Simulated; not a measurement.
`C[O][Mo](=[O])(=[O])[F]` + `C=C(N)I` → `C=C(I)NC` + `[O]=[Mo](=[O])([OH])[F]`  (substitution at a C–O bond)

Gas-phase electronic energies from the program, PBE0-D4/def2-TZVP geometries. CBS: MP2 limit from def2 TZ/QZ plus the TZ coupled-cluster correction, frozen cores. DFT in def2-TZVPP. Elements past krypton have def2 core potentials. For I, Mo outer-core shells are correlated without core-valence functions, which leaves a few kJ/mol of doubt a bond. Each species was taken in one conformer, which may not be the lowest.

| species | PBE0 energy (Eh) |
| --- | --- |
| `C[O][Mo](=[O])(=[O])[F]` | -433.57869 |
| `C=C(N)I` | -430.96151 |
| `C=C(I)NC` | -470.23278 |
| `[O]=[Mo](=[O])([OH])[F]` | -394.31541 |

(1) Work out ΔE.

Largest T1 diagnostic among the species: 0.025, so the coupled-cluster value is less sure than usual.

## Answers

(1) ΔE = (-470.23278) + (-394.31541) − (-433.57869) − (-430.96151) = -0.00799 Eh = -21.0 kJ/mol. CCSD(T)/CBS gives -22.1 kJ/mol.

In def2-TZVPP, CCSD(T) changes the Hartree–Fock value by −8.6 kJ/mol (the triples alone add +0.1 kJ/mol) and MP2 changes it by −12.6 kJ/mol.

Wall-clock times of runs on species here (6 to 11 atoms): PBE0-D4/def2-TZVPP single point (4 runs), 2.8 to 3.7 s each; CCSD(T)/def2-TZVPP single point (4 runs), 2 to 8.4 min each. They ran on 2 to 4 threads of various Arm Neoverse and Intel Xeon processors. The hosts were shared with other jobs. The program was a development build.
